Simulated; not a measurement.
The numbers below are computed, except where a source is named.
Pa15+, 76 electrons, occupied as [Xe] 4f14 5d8 (the NIST ground configuration). Code: a radial shooting solver on a logarithmic mesh with Libxc functionals. Model: Dirac Kohn-Sham, LDA (Slater exchange, Perdew-Wang correlation), spin-unpolarised, spherical densities, point nucleus; open shells are shared between the two j in proportion to 2j + 1; speed of light set to 13703.6 atomic units (100 times the physical value, a model run). Some entries of the table are withheld. Estimate them.

orbital  occ.  eigenvalue (hartree)  r(max) (bohr)  <1/r> (bohr^-1)
1s1/2       2             -3616.030        0.01104            90.40
2s1/2       2             -633.4913        0.05975            21.43
2p1/2       2             -613.0999        0.04623            21.48
2p3/2       4             -613.0903        0.04623            21.48
3s1/2       2             -165.9987         0.1616            8.425
3p1/2       2             -156.0241         0.1514            8.392
3p3/2       4             -156.0219         0.1514            8.392
3d3/2       4                   (1)         0.1180            8.342
3d5/2       6                   (2)         0.1180            8.342
4s1/2       2             -48.44899         0.3530              (3)
4p1/2       2             -43.86739         0.3497            3.733
4p3/2       4             -43.86683         0.3497            3.733
4d3/2       4             -35.31877         0.3372              (4)
4d5/2       6             -35.31863         0.3372              (5)
4f5/2       6             -23.49816         0.2864              (6)
4f7/2       8             -23.49812         0.2864              (7)
5s1/2       2             -17.40309         0.7221            1.803
5p1/2       2             -15.59606         0.7429              (8)
5p3/2       4             -15.59591         0.7429              (9)
5d3/2     3.2             -12.39742         0.7923            1.559
5d5/2     4.8             -12.39739         0.7923            1.559
6s1/2       0              -8.58243           (10)           0.9686
6p1/2       0              -7.84645          1.439           0.9233
6p3/2       0              -7.84641          1.439           0.9233

Answer. 
(1) 3d3/2 eigenvalue (hartree): -137.3335
(2) 3d5/2 eigenvalue (hartree): -137.3329
(3) 4s1/2 <1/r> (bohr^-1): 3.808
(4) 4d3/2 <1/r> (bohr^-1): 3.583
(5) 4d5/2 <1/r> (bohr^-1): 3.583
(6) 4f5/2 <1/r> (bohr^-1): 3.344
(7) 4f7/2 <1/r> (bohr^-1): 3.344
(8) 5p1/2 <1/r> (bohr^-1): 1.724
(9) 5p3/2 <1/r> (bohr^-1): 1.724
(10) 6s1/2 r(max) (bohr): 1.373

Cost: the calculation behind this needed 0.17 s of wall time on one thread of Arm Neoverse V2. The host was shared, so the time is rough.
